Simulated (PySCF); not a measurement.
C₂H₉FO₂Si₂.
Structure used (GFN2-xTB), in Å, numbered top down from 1:
```xyz
16
C2H9FO2Si2 angstrom
F     -3.5393    0.6066   -0.7945
C     -2.2391    0.8121   -0.3774
Si    -1.4979   -0.8146    0.2902
O     -0.0247   -0.3018    0.7394
C      1.0343   -1.0432    1.2332
O      2.2264   -0.4677    0.9048
Si     2.3719    0.9223    0.0517
H     -2.2839    1.5991    0.3799
H     -1.6980    1.2016   -1.2439
H     -1.4215   -1.8395   -0.7536
H     -2.2591   -1.3248    1.4337
H      0.9518   -1.1000    2.3308
H      1.0054   -2.0681    0.8317
H      1.8268    0.7844   -1.3008
H      1.7151    2.0463    0.7201
H      3.8241    0.9961    0.0783
```

Method: TDDFT CAM-B3LYP/def2-SVPD, vertical, gas phase, core orbitals frozen in the response (PySCF 2.14.0, density-fitted response routines). GFN2-xTB frequencies show an imaginary mode (27i cm⁻¹), so this geometry is no minimum at that level.

Ground-to-excited transition dipoles (e·a0, same axes as the geometry; the sign carries no meaning), for the states with f of 0.002 or more among the lowest 7:

```tsv
state	E (eV)	μx	μy	μz
S1	7.063	0.029	0.118	0.207
S2	7.367	-0.197	0.294	-0.115
S3	7.437	-0.053	0.123	-0.043
S4	7.870	0.040	-0.135	-0.441
S5	8.013	0.039	0.101	-0.047
S6	8.238	0.088	0.280	-0.049
S7	8.254	-0.003	0.103	0.300
```

(1) What oscillator strength does each state have?

(2) What angle do the transition dipoles of S4 and S7 make?

(3) What peak molar absorption coefficient would the strongest computed level give as a lone Gaussian band 0.5 eV wide at half height?

Results:

(1) f = (2/3) ΔE |μ|² with ΔE in hartree (27.2114 eV).

```json
{"state": "S1", "|μ|² (au)": "0.058", "|μ| (D)": "0.61", "f": "0.010"}
{"state": "S2", "|μ|² (au)": "0.138", "|μ| (D)": "0.95", "f": "0.025"}
{"state": "S3", "|μ|² (au)": "0.020", "|μ| (D)": "0.36", "f": "0.004"}
{"state": "S4", "|μ|² (au)": "0.214", "|μ| (D)": "1.18", "f": "0.041"}
{"state": "S5", "|μ|² (au)": "0.014", "|μ| (D)": "0.30", "f": "0.003"}
{"state": "S6", "|μ|² (au)": "0.089", "|μ| (D)": "0.76", "f": "0.018"}
{"state": "S7", "|μ|² (au)": "0.101", "|μ| (D)": "0.81", "f": "0.020"}
```

(2) |cos θ| = |μa·μb| / (|μa| |μb|) = 1.00, so θ ≈ 5° (taken between 0 and 90°, since the signs are arbitrary).

(3) ε(max) = 2.175×10⁸ f / FWHM, with the width in cm⁻¹. S4: 2.175×10⁸ × 0.0413 / 4033 ≈ 2200 L mol⁻¹ cm⁻¹.

The run took 1.8 min of wall time on Arm Neoverse N1, one thread, shared host, and the process peaked at 1.1 GiB of memory.

One conformer stands for the species.

Without π bonds the low states may be Rydberg-like; a valence basis with one diffuse set may place them up to an eV too high.
